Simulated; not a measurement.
Input (RI-MP2/def2-QZVPPD):
A basis named .json is the Basis Set Exchange file of that set.

Input:
```yaml
crystal:
  periodic: [false, false, false]
  atoms:
    - {symbol: Cs, position_ang: [-0.00000000, -0.00000000, -2.36930431]}
    - {symbol: Cs, position_ang: [0.00000000, 0.00000000, 2.36930431]}
basis:
  gaussian:
    orbitals: def2-QZVPPD.json
    fitting: {mean_field: def2-universal-jkfit, correlation: def2-QZVPPD-RIFIT.json}
total_charge: 1
magnetization: {spin_polarized: true, initial_magnetization: 1}
correlation: {method: mp2, electrons: outside_noble_gas}
```

Output:

```
Functional definition: HF
integrals: 0.04 GiB planned
260 factors; integrals over basis functions are off by at most 3.5e-1 eV
342 factors; integrals over basis functions are off by at most 3.4e-1 eV
mean field: 0.19 GiB planned
mean field evaluation 1: about -1077.3990 eV, gradient 2.2e0 eV
mean field evaluation 2: about -1077.5352 eV, gradient 9.7e-1 eV
mean field evaluation 4: about -1077.6246 eV, gradient 2.1e-1 eV
mean field evaluation 8: about -1077.5167 eV, gradient 1.5e0 eV
mean field -1077.62813103 eV, -39.6021033727 hartree, gradient 7.2e-6 eV, S^2 0.750601; 2 other end points of the search recorded, 0 dependent functions left out
8 core orbitals not correlated
reference -1077.62813103 eV, -39.6021033727 hartree; 1, 0 occupied and 115, 116 virtual orbitals, 342 factors
second order 0.00000000 eV of doubles, -0.00000000 eV of singles
Total energy: -1077.62813103 eV, -39.6021033727 hartree
```
